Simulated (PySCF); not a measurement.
The same groups moved round the core (azulene fluoro+boryl). Isolated molecules, 0 K electronic values unless said otherwise. One relaxed conformer stands for each flexible species; it need not be the lowest. Strings in code marks are SMILES. All members: neutral, multiplicity 1. Level: TPSSh-D3(BJ)/def2-TZVP // B3LYP-D3(BJ)/def2-SVP (PySCF). Delta-SCF ions had no search for a lower state.  The removal energy is E(N − 1 electrons) − E(N electrons) at the parent's geometry; ε(HOMO) is measured against the vacuum level.

```csv
species,−ε(HOMO) (eV),vertical ionisation energy (Delta-SCF) (eV)
`Bc1cc2cccccc-2c1F` (H–B–C–C torsion 0°),5.34,7.32
`Bc1cc2ccc(F)ccc-2c1` (H–B–C–C torsion 0°),5.59,withheld
`Bc1cc(F)c2cccccc1-2` (H–B–C–C torsion 0°),5.63,7.58
`Bc1ccc2cc(F)cc-2cc1` (H–B–C–C torsion 0°),5.70,7.66
`Bc1ccc2c(F)ccccc1-2` (H–B–C–C torsion 0°),5.83,7.77
`Bc1c(F)cc2cccccc1-2` (H–B–C–C torsion 180°),5.92,7.86
```

Q: Fit vertical ionisation energy (Delta-SCF) = a + b·x to the 5 complete rows by least squares, with x = −ε(HOMO) in eV. Give a, b and the rms residual, and predict the withheld value.

A: Means of the 5 rows: x̄ = 5.684, ȳ = 7.638 eV. Σ(x − x̄)² = 0.19852 and Σ(x − x̄)(y − ȳ) = 0.18454, so b = 0.930 and a = ȳ − b·x̄ = 2.352 eV. The rms residual is 0.005 eV. At x = 5.59 the line gives 7.55 eV. The run for `Bc1cc2ccc(F)ccc-2c1` (H–B–C–C torsion 0°) gave 7.55 eV, so the line is off by 0.00 eV, within twice the rms residual.

Codes: PySCF.
